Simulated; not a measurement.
The numbers below are computed, except where a source is named.
Pu, configuration [Rn] 5f5 7s1.5 7p1.5 (fractional occupations, a model configuration).

Code: a radial shooting solver on a logarithmic mesh with Libxc functionals. Model: scalar-relativistic Kohn-Sham, r2SCAN, spin-polarised, spherical densities, finite nucleus; open shells are filled with parallel spins first (spin-orbit coupling, left out, can overturn this in heavy ions); meta-GGA in the generalised Kohn-Sham scheme; Fermi nuclear charge, rms radius 5.8948 fm.

Energy parts (eV):
total: -804168.00
kinetic: 953090.18
electron-nucleus: -2041842.30
Hartree: 297939.24
exchange-correlation: -13355.13

Orbitals (lengths in bohr, moments of r in powers of bohr; <r^-3> diverges for s and p1/2; r(max) is where P^2 peaks):
orbital  occ.  eigenvalue (eV)  <r^-3>      <r>    r(max)
1s up       1        -122317.4       -  0.01322  0.007815
1s down     1        -122317.4       -  0.01322  0.007815
2s up       1        -23102.75       -  0.05548   0.04671
2s down     1        -23102.76       -  0.05548   0.04671
2p up       3        -19058.13   52100  0.05200   0.04015
2p down     3        -19058.12   52100  0.05200   0.04015
3s up       1        -5893.897       -   0.1431    0.1323
3s down     1        -5893.147       -   0.1431    0.1323
3p up       3        -4773.012   12770   0.1478    0.1356
3p down     3        -4772.229   12770   0.1478    0.1356
3d up       5        -3827.271    1387   0.1347    0.1111
3d down     5        -3826.678    1387   0.1347    0.1111
4s up       1        -1533.804       -   0.3092    0.2944
4s down     1        -1533.437       -   0.3092    0.2944
4p up       3        -1166.603    3397   0.3336    0.3154
4p down     3        -1166.359    3394   0.3337    0.3154
4d up       5        -805.4410   338.3   0.3460    0.3184
4d down     5        -805.1414   338.0   0.3460    0.3184
4f up       7        -427.5020   76.13   0.3406    0.2761
4f down     7        -426.8704   76.10   0.3405    0.2762
5s up       1        -349.8671       -   0.6422    0.6104
5s down     1        -347.6741       -   0.6401    0.6090
5p up       3        -235.9013   808.7   0.7228    0.6782
5p down     3        -232.8080   819.7   0.7199    0.6761
5d up       5        -116.9695   66.67   0.8436    0.7629
5d down     5        -113.0581   67.75   0.8404    0.7601
5f up       5          -9.5877   7.166    1.300    0.9797
5f down     0          -5.6552   6.903    1.353    0.9788
6s up       1         -57.6627       -    1.401     1.290
6s down     1         -54.2471       -    1.423     1.298
6p up       3         -29.4662   136.5    1.717     1.535
6p down     3         -27.0965   127.4    1.750     1.552
7s up       1          -6.6073       -    3.819     3.305
7s down   0.5          -4.8764       -    3.873     3.400
7p up     1.5          -2.6839   11.20    5.094     4.417
7p down     0          -0.9578   11.34    5.030     4.329

The highest occupied level is 7p up at -2.684 eV. The configuration is held as typed, so some empty levels lie below it. The density falls to 0.001 e/bohr^3 at r = 5.74 bohr. The electron density at the nucleus is 8.023e+06 e/bohr^3 (large components only). The spin density at the nucleus is 91.65 e/bohr^3 (1s 0.18, 2s -0.59, 3s -20.07, 4s 26.46, 5s -88.22, 6s 80.76, 7s 93.14).

Cost: the calculation behind this needed 0.43 s of wall time on one thread (processor not recorded).
